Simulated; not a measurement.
Values are calculated unless marked as measured or tabulated.
All-electron atom: Pa I in [Rn] 5f2 6d1 7s2 (the NIST ground configuration).

Level of theory: scalar-relativistic Kohn-Sham, AM05, spin-polarised, spherical densities, finite nucleus; open shells are filled with parallel spins first (spin-orbit coupling, left out, can overturn this in heavy ions); Fermi nuclear charge, rms radius 5.6995 fm (a radial shooting solver on a logarithmic mesh with Libxc functionals).

Energy parts (hartree):
| part | energy |
|---|---|
| total | -27177.6542 |
| kinetic | 31772.0919 |
| electron-nucleus | -68645.1339 |
| Hartree | 10145.0545 |
| exchange-correlation | -449.6666 |

Orbitals (lengths in bohr, moments of r in powers of bohr; r(max) is where P^2 peaks):
1s down: occ. 1; eigenvalue (hartree) -4145.682; <r^4> 2.081e-07; <1/r> 120.1; r(max) 0.008296
1s up: occ. 1; eigenvalue (hartree) -4145.682; <r^4> 2.081e-07; <1/r> 120.1; r(max) 0.008296
2s up: occ. 1; eigenvalue (hartree) -772.0509; <r^4> 0.00002865; <1/r> 28.32; r(max) 0.04916
2s down: occ. 1; eigenvalue (hartree) -772.0503; <r^4> 0.00002865; <1/r> 28.32; r(max) 0.04916
2p up: occ. 3; eigenvalue (hartree) -644.4428; <r^4> 0.00002576; <1/r> 23.81; r(max) 0.04186
2p down: occ. 3; eigenvalue (hartree) -644.4423; <r^4> 0.00002576; <1/r> 23.81; r(max) 0.04186
3s up: occ. 1; eigenvalue (hartree) -194.1716; <r^4> 0.001012; <1/r> 10.45; r(max) 0.1391
3s down: occ. 1; eigenvalue (hartree) -194.1661; <r^4> 0.001012; <1/r> 10.45; r(max) 0.1390
3p up: occ. 3; eigenvalue (hartree) -158.6281; <r^4> 0.001196; <1/r> 9.178; r(max) 0.1415
3p down: occ. 3; eigenvalue (hartree) -158.6224; <r^4> 0.001196; <1/r> 9.178; r(max) 0.1415
3d up: occ. 5; eigenvalue (hartree) -127.1268; <r^4> 0.0009215; <1/r> 8.529; r(max) 0.1155
3d down: occ. 5; eigenvalue (hartree) -127.1222; <r^4> 0.0009215; <1/r> 8.529; r(max) 0.1155
4s up: occ. 1; eigenvalue (hartree) -49.06649; <r^4> 0.02062; <1/r> 4.558; r(max) 0.3098
4s down: occ. 1; eigenvalue (hartree) -49.06219; <r^4> 0.02062; <1/r> 4.558; r(max) 0.3098
4p up: occ. 3; eigenvalue (hartree) -37.44133; <r^4> 0.02849; <1/r> 4.021; r(max) 0.3306
4p down: occ. 3; eigenvalue (hartree) -37.43744; <r^4> 0.02848; <1/r> 4.021; r(max) 0.3306
4d up: occ. 5; eigenvalue (hartree) -25.52740; <r^4> 0.03600; <1/r> 3.633; r(max) 0.3338
4d down: occ. 5; eigenvalue (hartree) -25.52315; <r^4> 0.03598; <1/r> 3.633; r(max) 0.3338
4f up: occ. 7; eigenvalue (hartree) -12.82529; <r^4> 0.04258; <1/r> 3.287; r(max) 0.2905
4f down: occ. 7; eigenvalue (hartree) -12.81926; <r^4> 0.04252; <1/r> 3.287; r(max) 0.2905
5s up: occ. 1; eigenvalue (hartree) -10.81486; <r^4> 0.3800; <1/r> 2.046; r(max) 0.6463
5s down: occ. 1; eigenvalue (hartree) -10.79501; <r^4> 0.3787; <1/r> 2.048; r(max) 0.6460
5p up: occ. 3; eigenvalue (hartree) -7.24013; <r^4> 0.6283; <1/r> 1.766; r(max) 0.7180
5p down: occ. 3; eigenvalue (hartree) -7.21395; <r^4> 0.6252; <1/r> 1.769; r(max) 0.7176
5d up: occ. 5; eigenvalue (hartree) -3.43195; <r^4> 1.330; <1/r> 1.456; r(max) 0.8159
5d down: occ. 5; eigenvalue (hartree) -3.39776; <r^4> 1.321; <1/r> 1.460; r(max) 0.8148
6s up: occ. 1; eigenvalue (hartree) -1.69570; <r^4> 9.281; <1/r> 0.8721; r(max) 1.383
6s down: occ. 1; eigenvalue (hartree) -1.65012; <r^4> 9.302; <1/r> 0.8716; r(max) 1.383
6p up: occ. 3; eigenvalue (hartree) -0.84042; <r^4> 22.87; <1/r> 0.6939; r(max) 1.652
6p down: occ. 3; eigenvalue (hartree) -0.79690; <r^4> 23.16; <1/r> 0.6926; r(max) 1.653
7s up: occ. 1; eigenvalue (hartree) -0.16017; <r^4> 530.6; <1/r> 0.3088; r(max) 3.508
7s down: occ. 1; eigenvalue (hartree) -0.13789; <r^4> 650.8; <1/r> 0.2944; r(max) 3.627
5f up: occ. 2; eigenvalue (hartree) -0.10372; <r^4> 29.24; <1/r> 0.8543; r(max) 1.114
6d up: occ. 1; eigenvalue (hartree) -0.09801; <r^4> 301.6; <1/r> 0.3993; r(max) 2.453
6d down: occ. 0; eigenvalue (hartree) -0.06712; <r^4> 460.1; <1/r> 0.3767; r(max) 2.491
5f down: occ. 0; eigenvalue (hartree) -0.06095; <r^4> 37.85; <1/r> 0.8495; r(max) 1.111
7p up: occ. 0; eigenvalue (hartree) -0.04372; <r^4> 2990; <1/r> 0.2072; r(max) 4.920
7p down: occ. 0; eigenvalue (hartree) -0.03571; <r^4> 4016; <1/r> 0.1926; r(max) 5.196

The highest occupied level is 6d up at -2.667 eV. For comparison, the ionisation energy in NIST's Atomic Spectra Database is 5.9 eV (semi-empirical). In exact Kohn-Sham theory the highest level is minus the ionisation energy, but local and semilocal functionals leave it too shallow, through self-interaction and a potential that decays too fast; potentials with the right tail come closer. The electron density at the nucleus is 6.28e+06 e/bohr^3 (large components only). Spin moment in Bohr magnetons: 3. The density falls to 0.001 e/bohr^3 at r = 5.41 bohr. Summed over all electrons, <r^2> = 106.2 bohr^2, which gives a Langevin (diamagnetic) susceptibility term of -84.1 x 10^-6 cm^3/mol.

Time and hardware: the calculation behind this took 0.37 s on one thread (processor not recorded).
